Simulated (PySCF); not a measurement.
Cl$_{2}$Y (SMILES [Cl][Y+][Cl]), charge +1, singlet, at a GFN2-xTB geometry (such geometries of metal compounds can be far from the true shape) (the multiplicity is a formal guess) (all electrons, no relativity).

The PySCF input:
```python
from pyscf import gto, scf, dft

mol = gto.M(
    atom='''
Y     0.575910   -0.037251    0.562398
Cl    0.554801    0.353364   -1.869131
Cl   -1.876005   -0.267905    0.578924
''',
    basis='3-21g',
    charge=1,
    spin=0,
    verbose=4,
)

mf = dft.RKS(mol)
mf.xc = 'camb3lyp'
mf.kernel()
```

Question: What does this run give for the Mulliken (on the basis functions themselves) charges in atom order, HOMO-LUMO gap, nuclear repulsion energy, number of basis functions, total energy?

Answer: 
```json
{
 "Mulliken (on the basis functions themselves) charges in atom order": "Y1 1.50, Cl2 -0.25, Cl3 -0.25",
 "HOMO-LUMO gap": "6.83 eV",
 "nuclear_repulsion_energy": "328.5434 Eh",
 "number_of_basis_functions": "62",
 "total_energy": "-4233.7022 Eh"
}
```
